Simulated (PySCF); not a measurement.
## Computed structure and properties of Sm(OCH3)2

System: Sm(OCH3)2 (singlet in the valence; each metal's 4f electrons, 6 of them, lie in its core potential, out of spins and levels); start: template (C2v). Method: PySCF 2.14.0, RKS PBE0, Sm lcecp-0-SVP with ECP52, O def2-SVP, C def2-SVP, H def2-SVP; non-relativistic Hamiltonian with scalar-relativistic core potentials where named; density fitting; no spin-orbit coupling.

Input of the relaxation:

```python
mol = gto.M(atom='''
Sm     0.00000     0.00000    -0.34948
O      2.03760     0.00000     0.56242
C      3.32460     0.00000     1.13832
H      4.07600     0.00000     0.34872
H      3.44630     0.89000     1.75572
H      3.44630    -0.89000     1.75572
O     -2.03760     0.00000     0.56242
C     -3.32460     0.00000     1.13832
H     -4.07600     0.00000     0.34872
H     -3.44630    -0.89000     1.75572
H     -3.44630     0.89000     1.75572''',
    basis={'Sm': 'lcecp-0-SVP', 'O': 'def2-SVP', 'C': 'def2-SVP', 'H': 'def2-SVP'},
    ecp={'Sm': 'lcecp-0-SVP'},
    charge=0, spin=0)
mf = dft.RKS(mol, xc='PBE0')
mf.grids.atom_grid = (50, 194)  # f atoms: unpruned, at least (60, 302)
mf = mf.density_fit()  # fitting sets: Sm AutoAux, O def2-universal-JKFIT, C def2-universal-JKFIT, H def2-universal-JKFIT
mf.conv_tol = 1e-08; mf.max_cycle = 55
mf.kernel(dm0)  # dm0: converged density of the start geometry
# quasi-Newton relaxation in Cartesian coordinates to a largest gradient under 0.00045 Eh/bohr, steps kept in the point group
```

Run from Python with OMP_NUM_THREADS=2; the lines above give its settings. Where DIIS fails, smearing, a level shift and second-order steps follow.
It took 2 min on 2 threads of Intel(R) Xeon(R) Platinum 8488C (Sapphire Rapids), with other jobs on the host, from the converged density of the start.

Course of the relaxation:

| step | energy above end (eV) | largest force component within the symmetry (eV/Å) |
| --- | --- | --- |
| 0 | 0.1966 | 2.253 |
| 1 | 0.0313 | 0.603 |
| 2 | 0.0150 | 0.142 |
| 3 | 0.0125 | 0.073 |
| 4 | 0.0090 | 0.098 |
| 5 | 0.0075 | 0.111 |
| 6 | 0.0054 | 0.073 |
| 7 | 0.0047 | 0.041 |
| 10 | 0.0018 | 0.091 |
| 11 | 0.0007 | 0.121 |
| 12 | 0.0008 | 0.065 |
| 13 | 0.0001 | 0.040 |
| 14 | 0.0000 | 0.007 |
| 15 | 0.0000 | 0.011 |
(The steps between are left out.)

Relaxed geometry (C2v):

```xyz
11

Sm    0.0000    0.0000   -0.6391
O     1.9532    0.0000    0.3396
C     3.0604    0.0000    1.1500
H     4.0146    0.0000    0.5766
H     3.1095    0.8873    1.8198
H     3.1095   -0.8873    1.8198
O    -1.9532    0.0000    0.3396
C    -3.0604    0.0000    1.1500
H    -4.0146    0.0000    0.5766
H    -3.1095   -0.8873    1.8198
H    -3.1095    0.8873    1.8198
```

```tsv
contact	Å
Sm1–O2 (OCH3)	2.185
Sm1–O7 (OCH3)	2.185
```

On the finer grid (75, 302):

* HOMO: not given (4f levels lie in the core)
* LUMO: not given (4f levels lie in the core)
* Dipole about the centre of mass: 4.71 D
* Set of Mulliken populations of Sm1 outside the core potential: s 2.09, p 6.14, d 0.77, f 0.04
* D3(BJ) dispersion energy (not in the energies): -0.147 eV

```json
{"atom": "Sm1", "Mulliken (e)": "0.96", "Löwdin (e)": "0.79", "spin (e)": "0.00"}
{"atom": "O2", "Mulliken (e)": "-0.63", "Löwdin (e)": "-0.43", "spin (e)": "0.00"}
{"atom": "C3", "Mulliken (e)": "0.16", "Löwdin (e)": "0.04", "spin (e)": "0.00"}
{"atom": "H4", "Mulliken (e)": "-0.01", "Löwdin (e)": "0.00", "spin (e)": "0.00"}
{"atom": "H5", "Mulliken (e)": "0.00", "Löwdin (e)": "0.00", "spin (e)": "0.00"}
{"atom": "H6", "Mulliken (e)": "0.00", "Löwdin (e)": "0.00", "spin (e)": "0.00"}
{"atom": "O7", "Mulliken (e)": "-0.63", "Löwdin (e)": "-0.43", "spin (e)": "0.00"}
{"atom": "C8", "Mulliken (e)": "0.16", "Löwdin (e)": "0.04", "spin (e)": "0.00"}
{"atom": "H9", "Mulliken (e)": "-0.01", "Löwdin (e)": "0.00", "spin (e)": "0.00"}
{"atom": "H10", "Mulliken (e)": "0.00", "Löwdin (e)": "0.00", "spin (e)": "0.00"}
{"atom": "H11", "Mulliken (e)": "0.00", "Löwdin (e)": "0.00", "spin (e)": "0.00"}
```

The 4f levels lie in the core potential and are missing. Their spin isn't counted.

On the grid (50, 194), as all that follows. Harmonic modes: a minimum within the noise of the softest modes; lowest -24 cm⁻¹ (negative: unstable), highest 2984 cm⁻¹, zero-point energy 2.185 eV.

Taking off one OCH3 (charge -1, singlet; the rest: singlet) in vacuum, both parts rigid, costs 8.50 eV; the small basis without counterpoise inflates it. Most of it is the attraction of opposite charges; other ways to part are cheaper, and one spin state was tried for the rest.

Rigid scan of OCH3 along the line from its metal:

distance to O2 (Å), energy (eV) and a bar:
```
     1.88      1.000 #########
     1.98      0.383 ###
     2.08      0.083 #
     2.18      0.000 
     2.28      0.062 #
     2.38      0.219 ##
     2.58      0.682 ######
     2.88      1.483 #############
     3.28      2.451 ######################
     3.78      3.334 ##############################
```

One start shape was tried, so this needn't be the lowest isomer.

An lcecp potential fixes the number of 4f electrons, so in runs with it no electron can move into or out of that shell.
